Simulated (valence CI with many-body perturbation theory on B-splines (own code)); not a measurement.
**Lr LV: calculated level list**

Method: configuration interaction combined with many-body perturbation theory (CI+MBPT): three valence electrons over a frozen Dirac-Fock core [Kr] 4d10, a basis of 8 s, 8 p, 9 d, 9 f, 6 g, 3 h, 2 i functions for each j, with the one-electron correlation potential Σ1, the two-electron term Σ2, the three-electron term Σ3, Breit, model QED; selected CI, second order for the rest (own B-spline code, finite nucleus).

No measured spectrum was set against this ion. As an estimate, large intervals hold to a few tenths of a per cent, small ones and those within an open d or f shell to about a per cent. Core correlation moves these levels by up to 9100 cm⁻¹, and in measured spectra 5 to 20 % of such shifts remained as error; rates that hang on mixing are uncertain with them. Only levels of the ground parity were solved; by the run's estimate the other parity begins above the list, which can be wrong where configurations are misplaced.

Levels 1 to 41 of 41, with energies above the lowest level, (4f5/2^3) J=9/2. "Leading %" is the weight of the configuration and term that name the level; weights of strongly mixed levels are sums over their largest components and can fall short. In the jj column 3d3/2^4 stands for four electrons in 3d with j = 3/2. Lifetimes count E1, E2, E3, M1 and M2 decay at the calculated energies, and are blank where another channel may lead or the interval is too uncertain; long ones can be off by a factor of two.

| No. | Configuration | Term | J | E (eV) | Leading % | Lifetime | Second component | g | Leading jj |
| --- | --- | --- | --- | --- | --- | --- | --- | --- | --- |
| 1 | 4f³ | ⁴I° | 9/2 | 0.00 | 57 |  | 34 % 4f³ ²H° | 0.815 | 4f5/2^3 (98 %) |
| 2 | 4f³ | ²D° | 3/2 | 8.78 | 44 |  | 32 % 4f³ ⁴F° | 0.805 | 4f5/2^3 (98 %) |
| 3 | 4f³ | ⁴G° | 5/2 | 14.51 | 40 | 20.7 ms | 38 % 4f³ ²F° | 0.806 | 4f5/2^3 (97 %) |
| 4 | 4f³ | ⁴I° | 11/2 | 25.94 | 86 | 3.78 μs | 13 % 4f³ ²H° | 0.975 | 4f5/2^2 4f7/2 (99 %) |
| 5 | 4f³ | ²G° | 9/2 | 30.45 | 35 | 6.23 μs | 31 % 4f³ ⁴I° | 0.989 | 4f5/2^2 4f7/2 (98 %) |
| 6 | 4f³ | ²K° | 13/2 | 33.66 | 57 | 310 μs | 30 % 4f³ ⁴I° | 0.995 | 4f5/2^2 4f7/2 (96 %) |
| 7 | 4f³ | ⁴F° | 5/2 | 33.86 | 64 | 6.89 μs | 22 % 4f³ ²D° | 0.996 | 4f5/2^2 4f7/2 (99 %) |
| 8 | 4f³ | ⁴S° | 3/2 | 34.19 | 35 | 7.37 μs | 32 % 4f³ ⁴F° | 1.252 | 4f5/2^2 4f7/2 (99 %) |
| 9 | 4f³ | ²G° | 7/2 | 34.28 | 54 | 23.6 μs | 22 % 4f³ ⁴F° | 0.984 | 4f5/2^2 4f7/2 (99 %) |
| 10 | 4f³ | ²L° | 15/2 | 37.73 | 49 | 3.74 ms | 40 % 4f³ ²K° | 1.011 | 4f5/2^2 4f7/2 (96 %) |
| 11 | 4f³ | ⁴G° | 7/2 | 38.36 | 58 | 5.67 μs | 20 % 4f³ ⁴F° | 1.062 | 4f5/2^2 4f7/2 (98 %) |
| 12 | 4f³ | ⁴D° | 5/2 | 40.87 | 38 | 5.90 μs | 31 % 4f³ ²D° | 1.081 | 4f5/2^2 4f7/2 (98 %) |
| 13 | 4f³ | ⁴D° | 1/2 | 40.88 | 65 | 8.09 μs | 35 % 4f³ ²P° | 0.224 | 4f5/2^2 4f7/2 (100 %) |
| 14 | 4f³ | ⁴D° | 3/2 | 41.01 | 42 | 16.5 μs | 37 % 4f³ ²D° | 1.037 | 4f5/2^2 4f7/2 (97 %) |
| 15 | 4f³ | ²I° | 11/2 | 41.25 | 44 | 107 μs | 42 % 4f³ ²H° | 1.032 | 4f5/2^2 4f7/2 (98 %) |
| 16 | 4f³ | ²H° | 9/2 | 44.55 | 38 | 149 μs | 29 % 4f³ ²G° | 1.058 | 4f5/2^2 4f7/2 (92 %) |
| 17 | 4f³ | ⁴I° | 13/2 | 55.44 | 69 | 2.38 μs | 28 % 4f³ ²K° | 1.050 | 4f5/2 4f7/2^2 (96 %) |
| 18 | 4f³ | ⁴D° | 7/2 | 57.69 | 41 | 17.3 μs | 33 % 4f³ ²F° | 1.211 | 4f5/2^2 4f7/2 (80 %) |
| 19 | 4f³ | ²H° | 9/2 | 60.02 | 41 | 2.84 μs | 34 % 4f³ ⁴F° | 1.068 | 4f5/2 4f7/2^2 (98 %) |
| 20 | 4f³ | ⁴I° | 15/2 | 61.15 | 49 |  | 40 % 4f³ ²L° | 1.073 | 4f5/2 4f7/2^2 (92 %) |
| 21 | 4f³ | ²H° | 11/2 | 61.39 | 66 | 4.97 μs | 18 % 4f³ ⁴G° | 1.093 | 4f5/2 4f7/2^2 (97 %) |
| 22 | 4f³ | ⁴F° | 7/2 | 61.70 | 45 | 3.32 μs | 40 % 4f³ ²G° | 1.071 | 4f5/2 4f7/2^2 (95 %) |
| 23 | 4f³ | ⁴S° | 3/2 | 62.87 | 40 | 3.08 μs | 29 % 4f³ ²D° | 1.286 | 4f5/2 4f7/2^2 (99 %) |
| 24 | 4f³ | ²D° | 5/2 | 65.54 | 67 | 4.86 μs | 22 % 4f³ ⁴F° | 1.167 | 4f5/2 4f7/2^2 (98 %) |
| 25 | 4f³ | ⁴G° | 9/2 | 65.78 | 48 |  | 32 % 4f³ ²H° | 1.101 | 4f5/2 4f7/2^2 (96 %) |
| 26 | 4f³ | ²P° | 1/2 | 67.79 | 65 | 4.98 μs | 35 % 4f³ ⁴D° | 0.421 | 4f5/2 4f7/2^2 (100 %) |
| 27 | 4f³ | ²I° | 11/2 | 67.90 | 38 | 5.83 μs | 34 % 4f³ ⁴G° | 1.081 | 4f5/2 4f7/2^2 (98 %) |
| 28 | 4f³ | ²I° | 13/2 | 68.58 | 85 | 8.60 μs | 15 % 4f³ ²K° | 1.047 | 4f5/2 4f7/2^2 (99 %) |
| 29 | 4f³ | ²L° | 17/2 | 69.61 | 100 | 9.41 μs |  | 1.050 | 4f5/2 4f7/2^2 (100 %) |
| 30 | 4f³ | ²D° | 3/2 | 70.35 | 46 | 2.70 μs | 41 % 4f³ ⁴D° | 0.998 | 4f5/2 4f7/2^2 (98 %) |
| 31 | 4f³ | ²F° | 5/2 | 71.93 | 48 | 2.20 μs | 30 % 4f³ ⁴D° | 0.971 | 4f5/2 4f7/2^2 (99 %) |
| 32 | 4f³ | ⁴D° | 7/2 | 74.48 | 35 | 4.41 μs | 34 % 4f³ ²F° | 1.170 | 4f5/2 4f7/2^2 (85 %) |
| 33 | 4f³ | ²G° | 9/2 | 77.26 | 73 |  | 20 % 4f³ ²H° | 1.066 | 4f5/2 4f7/2^2 (93 %) |
| 34 | 4f³ | ²F° | 7/2 | 80.28 | 48 | 6.54 μs | 41 % 4f³ ²G° | 1.047 | 4f5/2 4f7/2^2 (94 %) |
| 35 | 4f³ | ²K° | 15/2 | 87.02 | 49 | 2.35 μs | 40 % 4f³ ⁴I° | 1.098 | 4f7/2^3 (95 %) |
| 36 | 4f³ | ²F° | 5/2 | 89.94 | 55 |  | 34 % 4f³ ²D° | 0.998 | 4f5/2 4f7/2^2 (79 %) |
| 37 | 4f³ | ²G° | 9/2 | 91.04 | 50 | 2.28 μs | 26 % 4f³ ⁴F° | 1.116 | 4f7/2^3 (96 %) |
| 38 | 4f³ | ²H° | 11/2 | 94.10 | 51 | 2.24 μs | 34 % 4f³ ⁴G° | 1.120 | 4f7/2^3 (97 %) |
| 39 | 4f³ | ²D° | 3/2 | 94.57 | 44 | 2.18 μs | 38 % 4f³ ²P° | 1.104 | 4f7/2^3 (99 %) |
| 40 | 4f³ | ²F° | 5/2 | 105.35 | 58 | 2.25 μs | 30 % 4f³ ²D° | 1.006 | 4f7/2^3 (78 %) |
| 41 | 4f³ | ²F° | 7/2 | 109.38 | 62 | 1.62 μs | 21 % 4f³ ²G° | 1.111 | 4f7/2^3 (93 %) |

The ionisation energy to 4f² ³H4 of the next ion comes out as 3130.5 eV (NIST: 3060 ± 150 eV (theoretical)). All 41 levels together are meant to be complete up to 113.75 eV.

Cost: the calculation behind this took 97 s of wall time on one thread of Arm Neoverse V1. The host was shared with other jobs.
